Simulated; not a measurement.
Ionisation ladder of silver, from Ag XLV to Ag XLVII. Each ion is in the ground configuration listed by NIST, and IE = E(next ion) - E(this ion), with E = 0 for the bare nucleus. Method: Dirac Kohn-Sham, PBE, spin-unpolarised, spherical densities, finite nucleus; Fermi nuclear charge, rms radius 4.5454 fm; computed with a radial shooting solver on a logarithmic mesh with Libxc functionals.

[
 {"species": "Ag XLV", "configuration": "[He] 2s1", "IE, Delta-SCF (eV)": "7271.3", "<r> HOMO (bohr)": "0.126", "IE, NIST (eV)": "7271.3", "kind": "theory", "error (eV)": "0.0"},
 {"species": "Ag XLVI", "configuration": "[He]", "IE, Delta-SCF (eV)": "30224", "<r> HOMO (bohr)": "0.0309", "IE, NIST (eV)": "30097.3", "kind": "theory", "error (eV)": "+126.6"},
 {"species": "Ag XLVII", "configuration": "1s1", "IE, Delta-SCF (eV)": "30918", "<r> HOMO (bohr)": "0.0307", "IE, NIST (eV)": "30965.8", "kind": "theory", "error (eV)": "-48.0"}
]

Reference values: NIST Atomic Spectra Database (exp. = measured, semi-emp. = semi-empirical, theory = theoretical value adopted there). The ionisation energy per charge of the ion left behind rises most, in proportion, at Ag XLVI ([He]), from 161.58 to 657.04 eV. Spin polarisation and multiplet splitting are left out, so open shells lie too high by an amount that depends on their filling.

Beside tabulated values, note that spin-unpolarised runs miss the spin-polarisation part of the exchange energy of open shells.

Time and hardware: 3 timed runs behind this took 0.02 s of wall time each, on one thread (processor not recorded).
